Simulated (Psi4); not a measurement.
## MP2, SCS-MP2 and SOS-MP2 from spin components

System: C₅H₆ (SMILES C#CCC=C), singlet, at a GFN2-xTB geometry. Level: MP2/def2-SV(P) in Psi4 1.11. Sums are taken with unrounded values, so a last digit can differ.

Input for Psi4:
```
memory 2 GB

molecule {
0 1
  C     2.13708071    0.41199551    0.99561250
  C     1.28473866    0.20581225    0.18189963
  C     0.22856165   -0.05940597   -0.77738870
  C    -1.00493156   -0.55185694   -0.07744091
  C    -2.18403757    0.03294560   -0.15856264
  H     2.89327591    0.60152058    1.69715367
  H     0.00992911    0.85361780   -1.33785592
  H     0.58189043   -0.82377427   -1.47912033
  H    -0.86656450   -1.43893353    0.52673530
  H    -2.33966614    0.92118115   -0.74982896
  H    -3.04733614   -0.35055457    0.35819707
}

set basis def2-sv(p)
set freeze_core true

energy('mp2')
print_variables()
```

It gave an SCF energy of -192.581299 Eh, a same-spin correlation energy of -0.152302 Eh and an opposite-spin one of -0.459623 Eh.

Task: Work out the MP2, SCS-MP2 (6/5 and 1/3) and SOS-MP2 (1.3 and 0) correlation and total energies.

Result: MP2: -0.459623 + (-0.152302) = -0.611925 Eh, total -193.193224 Eh, as the program printed. SCS-MP2: 1.2 × (-0.459623) + (-0.152302)/3 = -0.602315 Eh, total -193.183613 Eh. SOS-MP2: 1.3 × (-0.459623) = -0.597510 Eh, total -193.178808 Eh. Opposite spins carry 75 % of the MP2 correlation; same-spin pairs are already kept apart by exchange.
